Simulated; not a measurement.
C2H4CuO6⁺, that is Cu(ox)(H2O)2 with one electron fewer. The state is a triplet with charge 1. Geometry PBE-D4/def2-SVP, that of the neutral doublet; atoms count from 1.

```xyz
13

Cu   -0.247   -0.073    1.164
O     1.341    0.578   -0.204
C     1.174    0.110   -1.368
O     1.888   -0.323   -2.250
C    -0.518    0.083   -1.729
O    -0.825    0.639   -2.765
O    -1.129   -0.515   -0.796
O    -2.153    0.658    1.303
H    -2.329    0.334    0.380
H    -2.204    1.631    1.233
O     1.458   -0.864    1.973
H     1.984   -0.436    1.246
H     1.557   -1.822    1.813
```

(1) Estimate the Mulliken populations from the PBE0/def2-TZVP orbitals of the program.

(2) Where does the spin sit?

(3) And the Mayer bond orders between bonded heavy atoms (over 0.3)?

Results:

(1) 
```csv
atom,charge (e),spin (α − β),d electrons
Cu1,0.64,0.61,9.47
O2,-0.38,0.25,–
C3,0.37,0.06,–
O4,-0.11,0.37,–
C5,0.37,0.06,–
O6,-0.11,0.37,–
O7,-0.38,0.24,–
O8,-0.50,0.01,–
H9,0.40,0.00,–
H10,0.40,0.00,–
O11,-0.50,0.01,–
H12,0.40,0.00,–
H13,0.40,0.00,–
```
Mulliken values and Mayer orders depend strongly on the basis.

(2) Summed by element: Cu 0.61, O 1.26, C 0.12, H 0.01, of 2 unpaired in all. Largest on single atoms: Cu1 0.61, O4 0.37, O6 0.37.

(3) Cu1–O2 0.45 (2.19 Å); Cu1–O7 0.44 (2.19 Å); Cu1–O8 0.49 (2.05 Å); Cu1–O11 0.49 (2.05 Å); O2–C3 1.42 (1.27 Å); C3–O4 2.01 (1.21 Å); C3–C5 0.64 (1.73 Å); C5–O6 2.01 (1.21 Å); C5–O7 1.42 (1.27 Å).
